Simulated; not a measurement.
Molecule: NO, charge -1, multiplicity 3. SMILES: [N][O-]
Geometry from a B3LYP-D3(BJ)/def2-TZVP optimisation:
```xyz
2

N      0.0000     0.0000    -0.6755
O      0.0000     0.0000     0.5911
```
Charge -1, spin multiplicity 3.

Property: vertical ionisation energy (to the doublet state of charge +0; each state is the SCF solution reached for its spin; the UHF <S^2> is 1.13 for the doublet (pure: 0.75); for the doublet T1 is 0.083), in eV. Cores are frozen in MP2, double hybrids, RPA and coupled cluster. Open shells: UHF or UKS. Spin-orbit coupling is left out. No relativistic terms. Rows without aug- sets lack part of the diffuse shells that anions need, so they hang on the basis. CBS marks a two-point X^-3 extrapolation of the correlation energy; Hartree-Fock from the larger set.

| level | program | vertical ionisation energy (eV) |
|---|---|---|
| SVWN5/def2-TZVPD | unnamed code | 0.73 |
| PBE/def2-TZVPD | unnamed code | 0.51 |
| BHLYP/def2-TZVPD | unnamed code | 0.90 |
| CAM-B3LYP/def2-TZVPD | unnamed code | 0.88 |
| wB97X-V/def2-TZVPD | unnamed code | 0.66 |

Question: Estimate the value at CCSD(T)/CBS(aug-cc-pVTZ,aug-cc-pVQZ) as computed with an electronic-structure code.

Answer: 0.57 eV
